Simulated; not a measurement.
Cost and result up the ladder for nido-B6H10 (Et for H, site d on B) (C₂H₁₄B₆) (22 atoms). Charge 0, multiplicity 1. Geometry: r2SCAN-D4/def2-SVP.

```xyz
22

B     1.7378   -0.4751   -0.2244
B     1.0214    1.0998   -0.3245
B    -0.0618   -0.3147    1.8811
B    -0.1787    1.2544    1.0064
B    -0.0380   -0.2595    0.1092
B     1.1076   -1.2999    1.0641
C    -1.1963   -0.8457   -0.8302
C    -1.5108    0.0156   -2.0535
H     2.2784   -0.8559   -1.2272
H     1.0505    1.8623   -1.2494
H    -0.8860   -0.6664    2.6779
H    -1.1095    2.0089    1.0317
H    -2.1112   -0.9894   -0.2277
H    -0.9050   -1.8596   -1.1589
H    -2.3124   -0.4196   -2.6724
H    -1.8331    1.0292   -1.7602
H    -0.6242    0.1345   -2.6983
H     1.0391   -2.4758    1.3016
H     2.2341    0.7226    0.1263
H     0.9069    1.9454    0.7726
H     0.1827    1.0039    2.2394
H     1.2085   -0.6150    2.2165
```

The program on 4 threads of Arm Neoverse V2 on a shared host. Times are rough, and most runs start from the orbitals of an earlier one. PBE0-D4/def2-TZVP serves as the yardstick here, not as an exact answer. Differences are given only for rows in sets of like size (and for xTB, whose basis is part of the method), since another set adds its own error. Binding counts from free atoms at the same level (B doublet, C triplet, H doublet; other spins of the atoms weren't run), without zero-point energy or a counterpoise term.

LC-ωPBE has ω = 0.4 bohr⁻¹. Correlated methods freeze 8 core orbitals. Another isomer (singlet) lies 0.05 eV lower at PBE0-D4/def2-TZVP; other spin states weren't run for this one.

Correlated methods converge slowly with the basis.

| level | functions | wall time | binding energy per atom (eV) | difference from PBE0-D4/def2-TZVP (eV) |
| --- | --- | --- | --- | --- |
| HF/STO-3G | 54 | 0.25 s | 4.04 | – |
| PBE-D4/def2-SVP | 182 | 2.2 s | 4.00 | – |
| PBE0-D4/def2-SVP | 182 | 3 s | 3.98 | – |
| PBE-D4/def2-TZVP (with forces) | 332 | 5.5 s | 3.97 | 0.03 |
| PBE0-D4/def2-TZVP | 332 | 6.5 s | 3.94 | 0.00 |
| LC-ωPBE/def2-TZVP | 332 | 6.5 s | 3.91 | -0.03 |
| MP2/def2-TZVP | 332 | 8 s | 3.80 | -0.14 |
| r2SCAN-D4/def2-TZVP | 332 | 8.5 s | 3.94 | 0.00 |
| B97M-V/def2-TZVP | 332 | 21 s | 3.92 | -0.02 |
